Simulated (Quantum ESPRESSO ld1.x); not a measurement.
ld1.x (Quantum ESPRESSO 7.5) input

```
 &input
    zed=6.0,
    iswitch=1,
    rel=1,
    dft='PBESOL',
    config='[He] 2s2 2p1',
    verbosity='high',
    prefix='ld1',
    max_out_wfc=37,
    file_charge='ld1.rho',
 /
```

Command: `OMP_NUM_THREADS=1 ld1.x < ld1.in > ld1.out`

Standard output:

```
     Program LD1 v.7.5 starts

     --------------------------- All-electron run ----------------------------

     scalar relativistic calculation

     atomic number is  6.00
     dft =PBESOL   lsd =0 sic =0 latt =0  beta=0.20 tr2=1.0E-14
     Exchange-correlation= PBESOL
                           (   1   4  10   8   0   0   0)
     mesh =1801 r(mesh) = 100.30751 a.u. xmin = -8.00 dx = 0.00800
     1 Ry =  13.60569312 eV, c = 137.03599908

     n l     nl                  e(Ry)          e(Ha)          e(eV)
     1 0     1S 1( 2.00)     -21.095719673     -10.547859836   -287.0218881
     2 0     2S 1( 2.00)      -1.883036634      -0.941518317    -25.6200186
     2 1     2P 1( 1.00)      -1.242620488      -0.621310244    -16.9067130

     final scf error:  5.6E-15 reached in  22 iterations

     Etot =     -74.393879 Ry,     -37.196940 Ha,   -1012.180293 eV

     Ekin =      74.196950 Ry,      37.098475 Ha,    1009.500929 eV
     Encl =    -169.317269 Ry,     -84.658635 Ha,   -2303.678805 eV
     Eh   =      29.887106 Ry,      14.943553 Ha,     406.634794 eV
     Exc  =      -9.160666 Ry,      -4.580333 Ha,    -124.637211 eV

     normalization and overlap integrals

     s(1S/1S) =  1.000000  <r> =   0.2712  <r2> =    0.0996  r(max) =   0.1749
     s(1S/2S) = -0.000123
     s(2S/2S) =  1.000000  <r> =   1.4663  <r2> =    2.5605  r(max) =   1.1738
     s(2P/2P) =  1.000000  <r> =   1.5063  <r2> =    2.8429  r(max) =   1.1099

     ------------------------ End of All-electron run ------------------------
```

Run on one thread of a shared host, so times are rough (Intel(R) Xeon(R) Processor @ 2.60GHz): 0.51 s of CPU time, 0.53 s wall, 22 iterations on 1801 mesh points.
